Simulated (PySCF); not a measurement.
thiourea (CH4N2S), SMILES NC(N)=S. Atoms are numbered in the order given.

```xyz
8

N     -0.0578    -1.1562    -1.0536
C      0.0000     0.0000    -0.3161
N      0.0578     1.1562    -1.0536
S      0.0000     0.0000     1.3557
H      0.3054    -1.1706    -2.0095
H      0.0546    -2.0135    -0.5129
H     -0.3054     1.1706    -2.0095
H     -0.0546     2.0135    -0.5129
```

Geometry: PBE-D3(BJ)/def2-SVP. The values are those of a single conformer.

These are PySCF with CAM-B3LYP/def2-TZVPD values and carry that method's errors.

Mulliken values depend strongly on the basis, most of all with diffuse functions as here. ESP charges are fitted to the potential on shells at 1.4 to 2.0 van der Waals radii. Atomic charges (e):

```
atom    IAO  Mulliken  ESP fit  meta-Löwdin
----  -----  --------  -------  -----------
N1    -0.50     -0.41    -0.69        -0.41
C2     0.19      0.36     0.38         0.19
N3    -0.50     -0.41    -0.69        -0.41
S4    -0.33     -0.42    -0.41        -0.36
H5     0.27      0.21     0.37         0.24
H6     0.30      0.23     0.34         0.26
H7     0.27      0.21     0.37         0.24
H8     0.30      0.23     0.34         0.26
```
